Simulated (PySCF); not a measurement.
A mixed set of molecules. Computed with TDDFT PBE0/def2-SVPD, vertical, gas phase, core orbitals frozen in the response in PySCF. Geometries: PBE0-D3(BJ)/def2-SVP; one conformer of each isolated species. Triplets are in the Tamm–Dancoff approximation. Atoms past krypton carry core potentials; spin–orbit coupling is left out.

Question: Rank by computed lowest singlet excitation energy, highest first.
A. `[O+]#[C-]->[Ru+]1234([Cl])(<-[C-]#[O+])<-[cH]5[cH]->1[cH]->2[cH-]->3[cH]->45`
B. `N#CC(F)C#N`
C. `C(OCC)C=O`
D. `O1CCOC[C@H]1OC(F)F`

Answer: D (7.02 eV), B (6.85 eV), C (4.09 eV), A (3.16 eV).

```json
{"SMILES": "FC(F)O[C@@H]1COCCO1", "S1 (eV)": "7.02", "LUMO (eV)": "0.60", "T1 (eV)": "6.83", "α (au)": "73.1", "first f ≥ 0.01 (nm)": "169", "HOMO (eV)": "-7.55", "S1 mainly": "H→L (96%)"}
{"SMILES": "N#CC(F)C#N", "S1 (eV)": "6.85", "LUMO (eV)": "-2.03", "T1 (eV)": "5.76", "α (au)": "42.9", "first f ≥ 0.01 (nm)": "166", "HOMO (eV)": "-10.78", "S1 mainly": "H→L (90%)"}
{"SMILES": "CCOCC=O", "S1 (eV)": "4.09", "LUMO (eV)": "-1.10", "T1 (eV)": "–", "α (au)": "58.5", "first f ≥ 0.01 (nm)": "170", "HOMO (eV)": "-7.38", "S1 mainly": "H→L (92%)"}
{"SMILES": "[O+]#[C-]->[Ru+]1234([Cl])(<-[C-]#[O+])<-[cH]5[cH]->1[cH]->2[cH-]->3[cH]->45", "S1 (eV)": "3.16", "LUMO (eV)": "-1.74", "T1 (eV)": "2.71", "α (au)": "126.9", "first f ≥ 0.01 (nm)": "272", "HOMO (eV)": "-6.68", "S1 mainly": "H→L (96%)"}
```

H and L stand for HOMO and LUMO; a dash means that no computed state gives the value.

- `FC(F)O[C@@H]1COCCO1`: Löwdin shares by element: HOMO oxygen 54% or more, carbon 17% or more (atoms not listed hold the other 29%); LUMO carbon 28% or more, hydrogen 10% or more, oxygen 9% or more (atoms not listed hold the other 53%).
- `N#CC(F)C#N`: Löwdin shares by element: HOMO (one of a set within 0.03 eV) nitrogen 46%, carbon 33% or more (atoms not listed hold the other 21%); LUMO nitrogen 37%, carbon 32% or more (atoms not listed hold the other 31%).
- `CCOCC=O`: Löwdin shares by element: HOMO oxygen 59%, carbon 24% or more (atoms not listed hold the other 16%); LUMO carbon 51% or more, oxygen 34% or more, hydrogen 6% or more.
- `[O+]#[C-]->[Ru+]1234([Cl])(<-[C-]#[O+])<-[cH]5[cH]->1[cH]->2[cH-]->3[cH]->45`: for S1 the Löwdin share of ruthenium is 30% in HOMO and 45% in LUMO.

Time and hardware: 4 timed runs behind this (TDDFT PBE0/def2-SVPD; inputs of 7 to 18 atoms) needed 26 s to 28 min of wall time each, on one thread of Intel Xeon at 2.5 GHz or Intel Xeon at 2.6 GHz (where recorded). Some hosts were shared with other jobs, which can slow a run.
